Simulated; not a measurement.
```yaml
crystal:
  periodic: [false, false, false]
  atoms:
    - {symbol: Cu, position_ang: [0.402008, -0.942848, 0.986376]}
    - {symbol: C, position_ang: [0.428364, -0.964396, 2.774394]}
    - {symbol: O, position_ang: [0.432640, -0.949481, 3.916438]}
    - {symbol: S, position_ang: [0.385118, -0.954108, -1.139854]}
    - {symbol: C, position_ang: [-1.326150, 0.825126, -1.111177]}
    - {symbol: H, position_ang: [-1.326150, 0.825126, -1.161177]}
    - {symbol: H, position_ang: [-0.346337, 0.772869, -2.648408]}
    - {symbol: H, position_ang: [0.330158, 1.513830, -1.176022]}
basis:
  gaussian: {orbitals: 6-31G}
hamiltonian: {xc: {name: rPW86-PBE}}
scf: {lower_state_search: full}
```

```sh
$ dft run in.yaml --threads 4 --pin off --events-out ev --progress --plain --max-ram 3916MiB
```

Shortened log:

```
Functional definition: rPW86-PBE
849 factors; integrals over basis functions are off by at most 2.8e-4 eV
mean field evaluation 1: about -58236.8456 eV, gradient 1.5e2 eV
mean field evaluation 2: about -58236.4089 eV, gradient 1.5e2 eV
mean field evaluation 4: about -57761.4516 eV, gradient 4.3e2 eV
mean field evaluation 8: about -58301.2070 eV, gradient 8.4e1 eV
mean field evaluation 16: about -58321.1305 eV, gradient 1.0e-4 eV
mean field evaluation 32: about -58296.2115 eV, gradient 1.1e2 eV
a density is far from that of the atoms, so the factors are made again for it
919 factors; integrals over basis functions are off by at most 1.8e-4 eV
mean field -58321.13020456 eV, -2143.2620035357 hartree, gradient 7.5e-5 eV, S^2 0.000000; 0 other end points of the search recorded, 0 dependent functions left out
reference -58321.13031303 eV, -2143.2620075218 hartree; 34, 34 occupied and 41, 41 virtual orbitals, 919 factors
Total energy: -58321.13031303 eV, -2143.2620075218 hartree
```

Problem. What is wrong with this run?

Solution. One atom was put on top of another. The run converged. The result belongs to that input, not to the species as meant.

The run behind this (8 atoms in its input) took 2 s (wall time) on 4 threads of AMD EPYC 9R45. The host was shared with other jobs. The program was a development build.
